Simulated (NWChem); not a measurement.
|  | SMILES | formula | geometry optimised at |
|---|---|---|---|
| A | [OH][Nb](=[S])([Cl])[OH] | NbH2SO2Cl | PBE0/def2-SVP |
| B | C#C/C=C/[SiH3] | C4H6Si | B3LYP/6-31G* (spherical d) |
| C | FB(F)[SeH] | BHSeF2 | PBE0/def2-SVP |
| D | [NH2][TiH2][NH2] | TiN2H6 | B3LYP/6-31G* (spherical d) |

Rank by dipole moment, lowest first, as NWChem gives it at PBE/def2-SVP; def2 core potentials past Kr. Flexible species stand in one conformer each, which need not be the lowest.

B (0.44 D), C (1.03 D), A (2.54 D), D (3.24 D)
